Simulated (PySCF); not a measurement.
## Diatomics of At with the second period

PBE0 with triple-zeta basis sets in PySCF, for the lowest determinant that a PBE0 search found; no spin–orbit coupling. De refers to high-spin ground-configuration atoms. A positive dipole means M(−)At(+).

```
M         basis  state (unpaired electrons)  Re (Å)  ωe (cm⁻¹)  De (eV)  μ (D)
B    def2-TZVPP      singlet (closed shell)   2.227        542     3.44   1.42
C  x2c-TZVPPall               doublet (π ↑)   2.118        612      n/a   1.94
N  x2c-TZVPPall              triplet (π ↑↑)   2.062        591     1.87   1.97
O    def2-TZVPP               doublet (π ↑)   1.971        632     2.24   2.81
F    def2-TZVPP      singlet (closed shell)   1.999        592     2.80   2.56
```

The shortest bond is that of AtO (1.971 Å), the longest that of BAt (2.227 Å).

The rows differ in basis set, which adds steps of its own.

The state changes along the series, so neighbouring rows are not always alike in their bonding.

These are scalar-relativistic numbers at best; spin–orbit coupling would shift them, the dissociation energy most. States were picked by a PBE0 search and need not be the measured ground states.
